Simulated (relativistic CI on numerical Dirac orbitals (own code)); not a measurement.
Method of calculation: Dirac-Coulomb-Breit CI, separate exchange-only KLI orbitals for each configuration, QED by a radiative potential, unscaled Slater integrals (own radial code, finite nucleus).

The strongest absorption lines from the ground level of an ion, among the configurations computed and to levels below about 973 eV (vacuum wavelength in Å, gf): 27.278 (8.3), 27.461 (4.4), 27.699 (0.55), 28.822 (5.9), 30.692 (0.46), 33.521 (1.5), 33.582 (0.3), 34.259 (0.63).

(1) Which ion is it?
A. No⁵⁵⁺
B. Th⁴³⁺
C. Cf⁵³⁺
D. Cf⁵¹⁺

## Answers

(1) D. Cf⁵¹⁺ has 47 electrons and the ground level 4s2 4p6 4d10 4f 2F°_5/2; the strongest line goes to 4s2 4p6 4d9 4f2 2F_5/2. The pattern of lines fixes the number of electrons, and along that sequence the line energies rise steadily with the charge (about as its square where n changes within one kind of shell, about linearly where n is kept but much faster in heavy ions where fine structure, which grows about as Z⁴, sets the gap, and irregularly where shells cross), which fixes Z. Configurations outside the model, such as inner-shell arrays, can give stronger lines. At this charge energies of transitions that change n are usually good to better than 1 %, and those within a shell (Δn = 0) to a few per cent.

LS names give the leading component of a level, which can be under half, so a name can repeat, a term be missing and a line seem to break the LS rules.

Cost: the calculation behind this took 2 s of wall time on one thread (processor not recorded).
